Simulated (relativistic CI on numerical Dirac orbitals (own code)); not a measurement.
## Line list: Electric-dipole lines, Rf⁴⁶⁺

These numbers are calculated, not measured: Dirac-Coulomb-Breit CI, separate exchange-only KLI orbitals for each configuration, a model potential for QED, unscaled Slater integrals (own radial code, finite nucleus).

Configurations in the expansion (outside the closed core [Ar] 3d10): 4s2.4p6.4d10.4f12, 4s2.4p6.4d9.4f13, 4s2.4p6.4d10.4f11.5s, 4s2.4p6.4d8.4f14, 4s2.4p6.4d10.4f10.5s2, 4s2.4p6.4d10.4f11.5p, 4s2.4p5.4d10.4f13, 4s2.4p6.4d10.4f10.5s.5p, 4s2.4p6.4d10.4f11.5d, 4s2.4p6.4d9.4f12.5s, 4s2.4p6.4d10.4f10.5p2, 4s2.4p6.4d10.4f10.5s.5d, 4s2.4p6.4d9.4f11.5s2, 4s2.4p4.4d10.4f14, 4s.4p6.4d10.4f13, 4s2.4p6.4d8.4f13.5s, 4s2.4p6.4d10.4f11.5f, 4s2.4p6.4d9.4f12.5p, 4s2.4p5.4d9.4f14, 4s2.4p6.4d10.4f11.6s, 4s2.4p6.4d10.4f11.5g, 4s2.4p6.4d10.4f11.6p, 4s2.4p6.4d8.4f13.5d, 4s2.4p5.4d10.4f12.5s, 4s2.4p6.4d10.4f11.6d, 4p6.4d10.4f14, 4s.4p6.4d9.4f14, 4s2.4p6.4d10.4f11.7s, 4s2.4p4.4d10.4f13.5s, 4s.4p6.4d10.4f12.5s, 4s.4p5.4d10.4f14, 4s.4p5.4d10.4f13.5s, 4p6.4d10.4f13.5s, 4s.4p6.4d10.4f12.6s, 4p6.4d10.4f13.5p. Levels of other configurations are missing.

| λ vac (Å) | Lower | Upper | A (s⁻¹) | E lower (eV) | E upper (eV) |
| --- | --- | --- | --- | --- | --- |
| 23.606 | 4s2.4p6.4d10.4f12 3H_4 [11] | 4s2.4p6.4d9.4f13 3G°_3 [196] | 6.80e+12 | 50.094 | 575.314 |
| 23.880 | 4s2.4p6.4d10.4f12 1I_6 [9] | 4s2.4p6.4d9.4f13 1H°_5 [193] | 6.40e+12 | 35.117 | 554.309 |
| 23.990 | 4s2.4p6.4d10.4f12 3H_5 [5] | 4s2.4p6.4d9.4f13 3G°_4 [188] | 3.84e+12 | 24.022 | 540.830 |
| 26.837 | 4s2.4p6.4d10.4f12 3H_6 [1] | 4s2.4p6.4d9.4f13 3G°_5 [107] | 5.03e+12 | 0.000 | 461.983 |
| 26.897 | 4s2.4p6.4d10.4f12 3F_4 [2] | 4s2.4p6.4d9.4f13 3D°_3 [108] | 3.44e+12 | 1.841 | 462.801 |
| 27.392 | 4s2.4p6.4d10.4f12 3H_5 [5] | 4s2.4p6.4d9.4f13 3G°_4 [118] | 2.12e+12 | 24.022 | 476.652 |
| 27.676 | 4s2.4p6.4d10.4f12 1I_6 [9] | 4s2.4p6.4d9.4f13 3H°_5 [132] | 1.61e+12 | 35.117 | 483.098 |
| 27.815 | 4s2.4p6.4d10.4f12 1D_2 [3] | 4s2.4p6.4d9.4f13 1D°_2 [103] | 2.73e+12 | 9.034 | 454.774 |
| 27.932 | 4s2.4p6.4d10.4f12 3F_4 [2] | 4s2.4p6.4d9.4f13 3F°_4 [97] | 1.99e+12 | 1.841 | 445.721 |
| 27.940 | 4s2.4p6.4d10.4f12 3H_6 [1] | 4s2.4p6.4d9.4f13 3H°_6 [94] | 8.49e+11 | 0.000 | 443.755 |
| 44.440 | 4s2.4p6.4d10.4f11.5s 5I°_8 [14] | 4s2.4p6.4d10.4f11.5p 5I_8 [200] | 9.97e+11 | 350.120 | 629.111 |
| 44.474 | 4s2.4p6.4d10.4f11.5s 3F°_4 [24] | 4s2.4p6.4d10.4f11.5p 3G_5 [218] | 1.54e+12 | 369.612 | 648.390 |
| 44.500 | 4s2.4p6.4d10.4f11.5s 3H°_6 [18] | 4s2.4p6.4d10.4f11.5p 3I_7 [208] | 1.50e+12 | 358.005 | 636.625 |
| 44.565 | 4s2.4p6.4d10.4f11.5s 5G°_5 [38] | 4s2.4p6.4d10.4f11.5p 5H_6 [248] | 1.45e+12 | 384.526 | 662.733 |
| 44.566 | 4s2.4p6.4d10.4f11.5s 5I°_7 [26] | 4s2.4p6.4d10.4f11.5p 5I_7 [225] | 9.69e+11 | 374.372 | 652.577 |
| 44.633 | 4s2.4p6.4d10.4f11.5s 1H°_5 [20] | 4s2.4p6.4d10.4f11.5p 3G_4 [209] | 1.28e+12 | 359.648 | 637.432 |
| 44.643 | 4s2.4p6.4d10.4f11.5s 3F°_4 [17] | 4s2.4p6.4d10.4f11.5p 1F_3 [205] | 1.44e+12 | 357.340 | 635.063 |
| 44.692 | 4s2.4p6.4d10.4f11.5s 3G°_5 [16] | 4s2.4p6.4d10.4f11.5p 3H_6 [203] | 1.25e+12 | 355.902 | 633.318 |
| 44.695 | 4s2.4p6.4d10.4f11.5s 5G°_6 [30] | 4s2.4p6.4d10.4f11.5p 5H_7 [231] | 1.46e+12 | 380.724 | 658.124 |
| 44.741 | 4s2.4p6.4d10.4f11.5s 5F°_5 [28] | 4s2.4p6.4d10.4f11.5p 5G_6 [227] | 1.15e+12 | 379.552 | 656.669 |
| 44.748 | 4s2.4p6.4d10.4f11.5s 5I°_8 [14] | 4s2.4p6.4d10.4f11.5p 5K_9 [198] | 1.65e+12 | 350.120 | 627.189 |
| 44.768 | 4s2.4p6.4d10.4f11.5s 5I°_7 [26] | 4s2.4p6.4d10.4f11.5p 5K_8 [222] | 1.64e+12 | 374.372 | 651.319 |
| 44.834 | 4s2.4p6.4d10.4f11.5s 5I°_6 [27] | 4s2.4p6.4d10.4f11.5p 3H_5 [223] | 1.40e+12 | 375.369 | 651.911 |
| 44.834 | 4s2.4p6.4d10.4f11.5s 3D°_3 [22] | 4s2.4p6.4d10.4f11.5p 3F_4 [215] | 1.37e+12 | 366.150 | 642.688 |
| 44.840 | 4s2.4p6.4d10.4f11.5s 3I°_7 [15] | 4s2.4p6.4d10.4f11.5p 3I_7 [201] | 1.02e+12 | 352.699 | 629.203 |
| 44.855 | 4s2.4p6.4d10.4f11.5s 3I°_7 [15] | 4s2.4p6.4d10.4f11.5p 5I_8 [200] | 6.09e+11 | 352.699 | 629.111 |
| 44.898 | 4s2.4p6.4d10.4f11.5s 3K°_8 [35] | 4s2.4p6.4d10.4f11.5p 3L_9 [233] | 1.63e+12 | 382.214 | 658.359 |
| 44.905 | 4s2.4p6.4d10.4f11.5s 3I°_7 [44] | 4s2.4p6.4d10.4f11.5p 3K_8 [254] | 1.31e+12 | 388.145 | 664.246 |
| 44.912 | 4s2.4p6.4d10.4f11.5s 3I°_7 [15] | 4s2.4p6.4d10.4f11.5p 3H_6 [199] | 1.43e+12 | 352.699 | 628.759 |
| 45.072 | 4s2.4p6.4d10.4f11.5s 3L°_9 [48] | 4s2.4p6.4d10.4f11.5p 3M_10 [256] | 1.62e+12 | 389.785 | 664.864 |

Terms are leading LS components. Brackets give the number of a level in order of energy, since labels repeat. The list gives strong lines, with weight on those to low levels, without lines whose two gauges differ by over a factor of 2.5, among the lowest 400 of 9972 levels, so that lines to higher ones, which can be the strongest, are missing. Levels whose partners in the same complex of configurations lie outside the list can be far off, and so can their lines. Rates are taken at the computed energies, electric ones in the length gauge.

At this charge energies of transitions that change n are usually good to better than 1 %, and those within a shell (Δn = 0) to a few per cent.

Task: From the table, what is the radiative lifetime of 4s2.4p6.4d10.4f11.5p 5I_8?

Result: The listed rates from this level add up to about 1.61e+12 s⁻¹, 100 % of its decay; with all channels τ = 6.22e-13 s.

LS names give the leading component of a level, which can be under half, so a name can repeat, a term be missing and a line seem to break the LS rules.

Timing: the calculation behind this took 19 s (wall time) on one thread (processor not recorded).
